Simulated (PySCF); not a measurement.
# Correlation energy of Mt⁹⁷⁺ (meitnerium, charge +97)

[Ne] 3s2, closed-shell 1S. Computed with PySCF 2.14 in an uncontracted even-tempered set (16 s from 43 bohr⁻², ratio 2.5; 13 p from 56 bohr⁻², ratio 2.5; 4 d from 200 bohr⁻², ratio 2.7; 4 f from 300 bohr⁻², ratio 2.7), with scalar relativity by spin-free X2C-1e. Frozen: 1s2; 10 electrons correlated; the 18 highest virtual orbitals of each spin left out.

```tsv
level	correlation energy (mhartree)
CCSD	-534.06
(T)	-0.08
CCSD(T)	-534.14
```

Diagnostics: T1 = 3.1e-05, D1 = 0.0001, largest double amplitude 0.010.

Cost of the coupled-cluster step: about 6 core-seconds, for 10 correlated electrons.

Iterations:

```
CC2 = 0
CCSD nocc = 5, nmo = 84
frozen orbitals [0, 85, 86, 87, 88, 89, 90, 91, 92, 93, 94, 95, 96, 97, 98, 99, 100, 101, 102]
max_cycle = 100
direct = 0
conv_tol = 1e-08
conv_tol_normt = 1e-06
diis_space = 8
diis_start_cycle = 0
Init t2, MP2 energy = -28666.4521620759  E_corr(MP2) -0.531784114843606
Init E_corr(CCSD) = -0.531784114843606
cycle = 1  E_corr(CCSD) = -0.533893484370067  dE = -0.00210936953  norm(t1,t2) = 0.000850186
cycle = 2  E_corr(CCSD) = -0.5340541760235  dE = -0.000160691653  norm(t1,t2) = 5.71493e-05
cycle = 3  E_corr(CCSD) = -0.534064091720147  dE = -9.91569665e-06  norm(t1,t2) = 3.97166e-06
cycle = 4  E_corr(CCSD) = -0.534064083404594  dE = 8.31555313e-09  norm(t1,t2) = 1.42681e-08
CCSD converged
E(CCSD) = -28666.45444204441  E_corr = -0.5340640834045942
CCSD(T) correction = -8.352286208729e-05
```

At this charge the one-electron X2C treatment keeps the bare 1/r₁₂, with no two-electron picture change or Breit term. The effect here is smaller than on the frozen 1s shell; and a scalar Hamiltonian misses the large spin-orbit splitting of the p shells, which matters for ns² → np² pairs.
